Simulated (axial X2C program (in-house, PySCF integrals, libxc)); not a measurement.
## Which molecule has these constants?

Computed with an in-house relativistic program for diatomic molecules, spin-free (one-electron X2C) or two-component (2c: spin–orbit coupling with atomic mean-field Coulomb and Gaunt terms, which also bring small scalar terms), in Dyall basis sets with cores contracted in-house; open shells are unrestricted.

A two-component PBE0 calculation in a Dyall 3-zeta basis gave Re = 3.717 Å, ωe = 180.6 cm⁻¹, De = 0.59 eV, dipole magnitude 4.03 D, Ω = 0.

Task: Which molecule is it?
A. FrH
B. NaFr
C. LiFr

Result: C. The others have FrH 2.515 Å and 906.0 cm⁻¹ (Ω = 0); NaFr 3.878 Å and 96.3 cm⁻¹ (Ω = 0).

Each entry is the lowest single determinant of a limited PBE0 search at one distance. De goes to single-determinant-based atoms at the same level (for ions the charge split of lowest energy) and is withheld (n/a) where an atom does not fit its ground term or J level. Main or longest-lived isotopes.

Run times: 3 timed runs behind this (inputs of 2 atoms) took 4.9 to 6.4 s of wall time each, on 1 to 2 threads of Arm Neoverse V1 or Arm Neoverse V2. The hosts were shared, so the times are rough.
